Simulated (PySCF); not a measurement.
**Electron affinity of Fr by level of theory**

Fr- [Rn] 7s2 (1S) → Fr [Rn] 7s1 (2S), as a difference of total energies. Calculation: PySCF 2.14, in aug-cc-pVTZ-X2C (10s9p7d4f, 100 functions); scalar relativity by spin-free X2C-1e. Correlated levels: valence: [Rn] frozen. The calculations carry no spin-orbit coupling.

| method | electron affinity (eV) |
| --- | --- |
| UHF | -0.060 |
| LDA | 0.607 |
| PBE | 0.513 |
| MP2 (valence) | 0.271 |
| SCS-MP2 (valence) | 0.338 |

Task: Estimate what r2SCAN gives.

Result: 0.377 eV, closest to SCS-MP2 (valence) among the rows shown.

Task: Estimate what PBE0 gives.

Result: 0.469 eV, closest to PBE among the rows shown.

A negative affinity means that the anion lies above the atom at that level of theory.

In the anion the highest occupied orbital energy is positive at LDA, PBE, PBE0, r2SCAN, a self-interaction effect; the basis confines that electron, and the energy difference can still be sensible.
